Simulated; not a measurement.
Species: Es50+. Configuration: [Kr] 4d10 4f3 (the NIST ground configuration).

All-electron calculation, scalar-relativistic Kohn-Sham, PBEsol, spin-polarised, spherical densities, finite nucleus; open shells are filled with parallel spins first (spin-orbit coupling, left out, can overturn this in heavy ions); Fermi nuclear charge, rms radius 5.85 fm (estimated from 0.836 A^(1/3) + 0.57 fm). Program: a radial shooting solver on a logarithmic mesh with Libxc functionals.

Energy parts (hartree):
part                       energy
total                 -32105.4851
kinetic                39350.7696
electron-nucleus      -78092.2146
Hartree                 7069.0223
exchange-correlation    -433.0624

Orbitals (lengths in bohr, moments of r in powers of bohr):
orbital  occ.  eigenvalue (hartree)       <r^4>
1s down     1             -5193.426   1.313e-07
1s up       1             -5193.425   1.313e-07
2s up       1             -1069.823  0.00001729
2s down     1             -1069.813  0.00001729
2p up       3             -880.9330  0.00001706
2p down     3             -880.9232  0.00001705
3s up       1             -339.7739   0.0005930
3s down     1             -339.5582   0.0005920
3p up       3             -287.9675   0.0007416
3p down     3             -287.7325   0.0007402
3d up       5             -248.4489   0.0005708
3d down     5             -248.2647   0.0005692
4s up       1             -145.8234    0.009592
4s down     1             -145.5286    0.009616
4p up       3             -127.6741     0.01278
4p down     3             -127.4074     0.01282
4d up       5             -112.1601     0.01378
4d down     5             -111.8923     0.01384
4f up       3             -98.08081     0.01055
4f down     0             -97.75177     0.01062
5s up       0             -79.73988     0.08858
5s down     0             -79.60729     0.08897
5p up       0             -71.98072      0.1165
5p down     0             -71.86537      0.1170

The highest occupied level is 4f up at -2668.9 eV. The electron density at the nucleus is 1.252e+07 e/bohr^3 (large components only). Spin moment in Bohr magnetons: 3. The spin density at the nucleus is -104.0 e/bohr^3 (1s 0.2, 2s -28.7, 3s -236.3, 4s 160.7). For comparison, the ionisation energy in NIST's Atomic Spectra Database is 2680 eV (theoretical). In exact Kohn-Sham theory the highest level is minus the ionisation energy, but local and semilocal functionals leave it too shallow, through self-interaction and a potential that decays too fast; potentials with the right tail come closer.

Run time: the calculation behind this needed 0.21 s (wall time) on one thread (processor not recorded).
